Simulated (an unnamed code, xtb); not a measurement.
One start relaxed at several levels (xtb for GFN2-xTB, else the unnamed code in def2-TZVPD with def2 ECPs; no orbitals frozen; the unnamed code runs restricted): [SrH3]−, start shape: T-shaped.

```xyz
4

Sr     0.0292    -0.4065     0.3732
H      0.7122     1.0413     1.8971
H     -0.6538    -1.8543    -1.1508
H     -0.0875     1.2195    -1.1194
```
Charge -1, spin multiplicity 1.

Saddle points are followed down their imaginary modes. Bonds are judged by distance (1.2 times the sum of covalent radii, 1.32 for bridging hydrogen, 1.5 where pieces are held stiffly; atoms across a flat four-ring of two O, N, S or halogen bridges, and doubly bridged s-block atoms, are not joined).

```
level            first stationary point  lowering from it (kcal/mol)                                final structure  point group  Sr–H bonds (Å)  lowest mode (cm⁻¹)  rough cost (core-s, shared machine)
--------  -----------------------------  ---------------------------  ---------------------------------------------  -----------  --------------  ------------------  -----------------------------------
GFN2-xTB  first-order saddle, 102i cm⁻¹                          0.1  same bonds, pyramidal, angles summing to 353°          C3v           2.013                 141                                    -
HF                              minimum                          0.0                    same bonds, trigonal planar          D3h           2.356                 307                                    7
r2SCAN0                         minimum                          0.0                    same bonds, trigonal planar          D3h           2.302                 279                                   20
MP2                             minimum                          0.0                    same bonds, trigonal planar          D3h           2.320                 306                                   20
CCSD(T)                         minimum                          0.0                    same bonds, trigonal planar          D3h      (withheld)          (withheld)                                  100
```

Problem. Estimate the withheld CCSD(T) entries.

Solution. 
- CCSD(T), Sr–H bonds (Å): 2.333 to 2.334
- CCSD(T), lowest mode (cm⁻¹): 302

CCSD(T): Frozen orbitals beyond the core potentials: 0.
